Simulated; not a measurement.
Consider the cleavage of the Si–Si bond: `[SiH3][SiH]1CC1` + `B[SiH2]N` → `B[SiH2]N[SiH3]` + `C1C[SiH2]1`.

Isolated molecules relaxed with PBE0-D4/def2-TZVP; ΔE leaves out vibrations. CCSD(T)/CBS is the MP2 limit (def2-TZVPP, def2-QZVPP) plus CCSD(T) − MP2 in def2-TZVPP, frozen cores. DFT in def2-TZVPP. One conformer a species, not always the lowest.

`[SiH3][SiH]1CC1`:

```xyz
12

Si   -1.408   -1.169   -1.048
Si    0.349    0.287   -0.651
C     1.319    0.102    0.927
C     0.343    1.280    0.924
H    -2.503   -0.512   -1.811
H    -0.965   -2.369   -1.808
H    -1.935   -1.604    0.274
H     1.066    0.879   -1.805
H     1.087   -0.721    1.595
H     2.376    0.347    0.910
H    -0.510    1.208    1.590
H     0.780    2.273    0.904
```

`B[SiH2]N`:

```xyz
9

B     0.683   -0.554   -1.385
Si    0.301   -0.122    0.533
N    -1.268    0.566    0.733
H     0.072   -0.071   -2.293
H     1.594   -1.277   -1.667
H     1.451    0.756    0.948
H     0.381   -1.318    1.418
H    -1.617    0.779    1.653
H    -1.597    1.240    0.061
```

`B[SiH2]N[SiH3]`:

Cartesian coordinates in Å:
```
B -1.539 1.534 1.414
Si -0.012 0.993 0.235
N -0.149 -0.631 -0.354
Si 1.093 -1.653 -0.976
H -1.463 2.535 2.064
H -2.568 0.924 1.469
H 0.002 2.019 -0.862
H 1.305 1.114 0.920
H -1.095 -0.968 -0.460
H 1.157 -1.670 -2.465
H 0.880 -3.055 -0.526
H 2.388 -1.141 -0.459
```

`C1C[SiH2]1`:

Cartesian coordinates in Å:
```
C 0.244 -0.696 -0.618
C -0.181 0.784 -0.529
Si -0.060 -0.084 1.098
H 1.263 -0.886 -0.940
H -0.470 -1.375 -1.072
H 0.573 1.517 -0.794
H -1.160 1.028 -0.928
H -1.299 -0.482 1.799
H 1.090 0.194 1.983
```

CCSD(T)/CBS gives -44.1 kJ/mol.

**Question.** Another level gave -23.8 kJ/mol. Which?
A. CCSD(T)/def2-TZVPP
B. r2SCAN/def2-TZVPP
C. PBE-D4/def2-TZVPP
D. PBE0-D4/def2-TZVPP

**Answer.** C. PBE-D4 -23.8, PBE0-D4 -30.2, CCSD(T)/def2-TZVPP -44.0, r2SCAN -36.3 kJ/mol.

Largest T1 diagnostic among the species: 0.012.

From PBE to PBE0 (25 % exact exchange), in def2-TZVPP and without D4, ΔE moves by −6.6 kJ/mol. In def2-TZVPP, CCSD(T) changes the Hartree–Fock value by +17.6 kJ/mol (the triples alone add +2.9 kJ/mol) and MP2 changes it by +12.4 kJ/mol.

CCSD(T)/CBS has its own doubt, a few kJ/mol and more with outer-core shells, so smaller differences from it don't rank the levels.

Wall times of runs on species here (9 to 12 atoms): PBE-D4/def2-TZVPP single point (4 runs), 2.2 to 4.5 s each; PBE0-D4/def2-TZVPP single point (4 runs), 2.5 to 4.7 s each; MP2/def2-QZVPP single point (4 runs), 15 to 34 s each; PBE0-D4/def2-TZVP relaxation (4 runs), 15 to 44 s each; CCSD(T)/def2-TZVPP single point (4 runs), 25 s to 2.5 min each; PBE0-D4/def2-TZVP vibrational analysis (3 runs), 73 s to 2.2 min each. They ran on 2 to 4 threads of various Arm Neoverse and Intel Xeon processors (where recorded). Some hosts were shared with other jobs. The program was a development build.
